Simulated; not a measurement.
The numbers below are computed, except where a source is named.
Effect of the nuclear size on neutral lawrencium, [Rn] 5f14 7s2 7p1. Level of theory: Dirac Kohn-Sham, LDA (Slater exchange, Perdew-Wang correlation), spin-unpolarised, spherical densities, finite nucleus; open shells fill j = l - 1/2 first; Fermi nuclear charge, rms radius 5.95 fm (a radial shooting solver on a logarithmic mesh with Libxc functionals). The rms radius is varied about that value; shifts are against it.

rms radius (fm)  total energy shift (eV)  density at nucleus (e/bohr^3)  1s1/2 shift (meV)  2s1/2 shift (meV)  5p1/2 shift (meV)  6s1/2 shift (meV)  6p1/2 shift (meV)  7s1/2 shift (meV)  7p1/2 shift (meV)
5.2508                              -238                      1.719e+07             -88400             -16900              -33.2              -60.5              -1.35              -4.04               1.14
5.667                              -96.4                      1.624e+07             -35900              -6840              -13.5              -24.5             -0.553              -1.64              0.463
5.9465                                 0                      1.567e+07              0.000              0.000              0.000              0.000              0.000              0.000              0.000
6.3152                               129                      1.498e+07              48000               9150               18.1               32.8              0.750               2.19             -0.619
6.892                                335                      1.403e+07             125000              23700               47.1               85.0               1.97               5.68              -1.61

Slopes of the eigenvalues against <r^2> in GHz/fm^2, as finite differences over the two radii next to the reference (eigenvalue slopes, not the field-shift constants of lines): 1s1/2 2610000, 2s1/2 498000, 5p1/2 983, 6s1/2 1780, 6p1/2 40.6, 7s1/2 119, 7p1/2 -33.7.

Run times: 5 timed runs behind this took 0.18 to 0.19 s of wall time each (median 0.19 s), on one thread (processor not recorded).
